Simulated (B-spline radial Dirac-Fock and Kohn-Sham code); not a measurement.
Form factor and incoherent scattering function of Cm⁷⁰⁺

System: the Cm⁷⁰⁺ ion, [Ar] 3d8.

Method: relativistic Hartree-Fock (Dirac-Fock) wave functions, averaged over the configuration. Computed with an atomic code on a B-spline grid. f₀ is the Fourier transform of the spherical electron density, S the Waller-Hartree incoherent function, and s = sin θ/λ.

```tsv
s (Å⁻¹)	f₀	S
0	26.000	0.000
0.05	25.994	0.006
0.1	25.975	0.022
0.15	25.943	0.050
0.2	25.899	0.089
0.25	25.842	0.138
0.3	25.773	0.198
0.35	25.692	0.269
0.4	25.599	0.350
0.45	25.494	0.442
0.5	25.377	0.543
0.6	25.110	0.775
0.7	24.799	1.043
0.8	24.446	1.345
0.9	24.055	1.677
1	23.629	2.038
1.1	23.169	2.423
1.2	22.681	2.830
1.4	21.629	3.695
1.6	20.501	4.608
1.8	19.324	5.545
2	18.126	6.486
2.5	15.187	8.758
3	12.553	10.801
3.5	10.380	12.569
4	8.705	14.079
5	6.597	16.482
6	5.503	18.292
```

f₀ starts at the number of electrons, 26, and has fallen to half at s ≈ 2.92 Å⁻¹. The sum of ⟨r²⟩ over the electrons is 0.3436 bohr².
